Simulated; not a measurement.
All-electron atom: At63+ in [Ar] 3d4. Calculated with a radial shooting solver on a logarithmic mesh with Libxc functionals: scalar-relativistic Kohn-Sham, PBE, spin-polarised, spherical densities, finite nucleus; open shells are filled with parallel spins first (spin-orbit coupling, left out, can overturn this in heavy ions); Fermi nuclear charge, rms radius 5.5391 fm.

Radial electron density D(r) = 4 pi r^2 rho(r):

r (bohr)   D(r) (e/bohr)  spin D(r)
0.0007354          9.465  -0.000391
0.000816           11.00  -0.000453
0.0009127          12.90  -0.000531
0.001013           14.94  -0.000613
0.001133           17.45  -0.000714
0.001257           20.12  -0.000820
0.001406           23.39  -0.000950
0.00156            26.81   -0.00108
0.001745           30.97   -0.00125
0.001936           35.28   -0.00141
0.002165           40.43   -0.00161
0.002403           45.69   -0.00181
0.002666           51.40   -0.00202
0.002982           58.02   -0.00225
0.003309           64.56   -0.00248
0.003701           71.94   -0.00273
0.004107           78.98   -0.00295
0.004593           86.60   -0.00317
0.005097           93.54   -0.00333
0.005701           100.6   -0.00345
0.006326           106.5   -0.00345
0.007075           111.9   -0.00328
0.007851           115.8   -0.00287
0.008781           118.5   -0.00196
0.009744           119.5  -0.000399
0.01081            119.1    0.00231
0.01209            117.1    0.00742
0.01342            114.2     0.0156
0.01501            110.6     0.0306
0.01665            107.4     0.0542
0.01863            105.2     0.0968
0.02067            105.0      0.162
0.02312            107.5      0.277
0.02565            112.7      0.447
0.02869            121.2      0.735
0.03184            130.8       1.15
0.03533            140.5       1.75
0.03951            149.1       2.71
0.04384            153.1       3.96
0.04904            151.6       5.82
0.05441            144.0       8.09
0.06086            130.5       11.2
0.06753            115.1       14.6
0.07554            99.27       18.7
0.08382            88.59       22.6
0.09375            83.70       26.5
0.104              85.16       29.3
0.1164             90.42       30.7
0.1291             94.64       30.2
0.1433             94.33       27.9
0.1602             86.47       23.7
0.1778             72.59       18.7
0.1989             53.61       13.2
0.2207             36.00       8.63
0.2468             20.45       4.84
0.2739             10.54       2.50
0.3063             4.387       1.06
0.3399             1.647      0.408
0.3802            0.4708      0.122
0.4218            0.1203     0.0328
0.4718           0.02176    0.00634
0.5236          0.003479    0.00109

D(r) has 3 maxima, at r = 0.00990, 0.0453, 0.135 bohr, and minima at 0.0199, 0.0960 bohr, inside which lie 1.89, 10.96 electrons.

The calculation behind this took 4.1 s of wall time on one thread (processor not recorded).
